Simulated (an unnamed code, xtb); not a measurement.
Final energies of C2H7NSi (drawn as C=C[SiH2]N), multiplicity 1 in kcal/mol relative to the start "torsions set: C1-C2-Si3-N4 = 120 deg, C2-Si3-N4-H10 = -120 deg", each level at its own relaxed geometry (xtb for GFN2-xTB, else the unnamed code in def2-TZVP; correlated levels with the program's default frozen cores; the unnamed code runs restricted). A few starts can't show that the lowest structure is among them.

MP2 started from a stationary point reached with PBE0/def2-TZVP, and so inherits that basin.

The structure taken as zero, at frozen-core MP2/def2-TZVP:

```xyz
11

C      1.6318     1.2100    -0.0038
C      0.7985     0.3770     0.6373
Si    -0.9130     0.0229     0.0019
N     -1.0974    -1.6721    -0.2551
H      1.3317     1.7113    -0.9188
H      2.6330     1.4230     0.3577
H      1.1555    -0.1003     1.5475
H     -1.0730     0.8823    -1.2011
H     -1.9631     0.3892     0.9791
H     -0.4849    -2.1614    -0.8904
H     -2.0192    -2.0818    -0.2545
```
Charge 0, spin multiplicity 1.

```
start                                                                                                                                        ends at MP2 as  GFN2-xTB  PBE  PBE0  MP2
--------------------------------------------------------------  -------------------------------------------------------------------------------------------  --------  ---  ----  ---
force-field geometry of the drawing                             same bonds (C1); against the zero: another conformation, C–C–Si–N torsions 13° against 122°       0.1  0.2   0.3  0.4
torsions set: C1-C2-Si3-N4 = 120 deg, C2-Si3-N4-H10 = -120 deg                                                                              same bonds (C1)       0.0  0.0   0.0  0.0
```
